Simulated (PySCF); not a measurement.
Cartesian coordinates (Å):
SMILES: [SiH]C=O
```xyz
5

O     -1.6993    -0.7312     0.2905
C     -0.6808    -0.1453     0.0639
Si     1.1475    -0.6241     0.2010
H     -0.6866     0.9137    -0.3122
H      1.9192     0.5869    -0.2433
```
Charge 0, spin multiplicity 3.

Problem. Predict the highest occupied spin orbital, total energy and dipole moment from PBE0-D3(BJ)/def2-TZVP (PySCF).

Solution. 
| Quantity | Value |
|---|---|
| highest occupied spin orbital | -6.32 eV |
| total energy | -403.7146 Ha |
| dipole moment | 2.06 D |
